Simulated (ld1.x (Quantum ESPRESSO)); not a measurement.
**How hard is this Sc TM potential?**

- Element: scandium
- Generator: ld1.x (Quantum ESPRESSO) 7.5
- Type: norm-conserving Troullier–Martins (Kleinman–Bylander form)
- Functional: PBE
- Relativity: fully relativistic
- Frozen core: [Ne]
- Valence charge: 11
- Reference configuration: 3s2 3p6 3d1 4s2 4p0
- Partial waves: 3s (bound): rc 1.15 bohr; 3p (bound): rc 1.00 bohr; 3d (bound): rc 2.70 bohr
- Local potential: the d channel
- Core correction: a·sin(br)/r model core, default radius (core density twice the valence density)

Open shells are filled in proportion to 2j + 1 (rel_dist='average').

Occupied shells without a wave of their own: 4s. They enter only through the test configuration that unscreens the potential, and ld1.x also counts them in the model core charge.

The pseudo-atom Hamiltonian at the reference potential is diagonalised in spherical Bessel functions j_l(qr) that vanish at 20 bohr, with q² up to the cutoff. All-electron valence levels (Ry): 3s -4.0447, 4s -0.3074, 3p1/2 -2.4960, 4p1/2 -0.1089, 3p3/2 -2.4585, 4p3/2 -0.1073, 3d3/2 -0.2391, 3d5/2 -0.2368.

Question: How do the lowest levels (Ry) of each channel move with the cutoff, and are there ghosts?

Answer:

```tsv
cutoff (Ry)	s #1	s #2	s #3	p1/2 #1	p1/2 #2	p1/2 #3	p3/2 #1	p3/2 #2	p3/2 #3	d3/2 #1	d5/2 #1	f #1	f #2	Σ f·Δε (mRy)
8	-3.7184	-0.2567	0.0077	-1.6641	-0.0606	0.0576	-1.6545	-0.0603	0.0577	0.0269	0.0269	0.1007	0.2155	5901.3
15	-3.7399	-0.2879	0.0015	-2.3128	-0.0811	0.0501	-2.2866	-0.0803	0.0504	-0.0552	-0.0552	0.1007	0.2155	1887.8
30	-3.9488	-0.2966	-0.0002	-2.4862	-0.0921	0.0466	-2.4493	-0.0909	0.0469	-0.2344	-0.2344	0.1007	0.2155	276.3
45	-4.0267	-0.3063	-0.0019	-2.4884	-0.0923	0.0466	-2.4514	-0.0911	0.0469	-0.2375	-0.2375	0.1007	0.2155	85.0
70	-4.0325	-0.3072	-0.0020	-2.4945	-0.0924	0.0465	-2.4573	-0.0912	0.0469	-0.2376	-0.2376	0.1007	0.2155	35.7
100	-4.0422	-0.3084	-0.0022	-2.4957	-0.0924	0.0465	-2.4584	-0.0912	0.0469	-0.2376	-0.2376	0.1007	0.2155	7.0
160	-4.0443	-0.3087	-0.0023	-2.4959	-0.0924	0.0465	-2.4586	-0.0912	0.0469	-0.2376	-0.2376	0.1007	0.2155	1.1
230	-4.0447	-0.3088	-0.0023	-2.4959	-0.0924	0.0465	-2.4586	-0.0912	0.0469	-0.2376	-0.2376	0.1007	0.2155	0.1
400	-4.0447	-0.3088	-0.0023	-2.4959	-0.0924	0.0465	-2.4586	-0.0912	0.0469	-0.2376	-0.2376	0.1007	0.2155	0.0
```

Result: no extra level below or beside the all-electron valence levels (s, p1/2, p3/2, d3/2, d5/2, f tested); 10 mRy is reached at 100 Ry and 1 mRy at 180 Ry.

ld1.x takes every shell without a wave as core, so the model core holds the 4s electrons as well and exchange and correlation see them twice. This cancels in the reference configuration, but the file is broken for other ones, and its errors say nothing about a proper core correction. Its largest configuration-test error is -1907 meV.

Timing: the calculation behind this took 1.3 s (wall time) on one thread (processor not recorded).
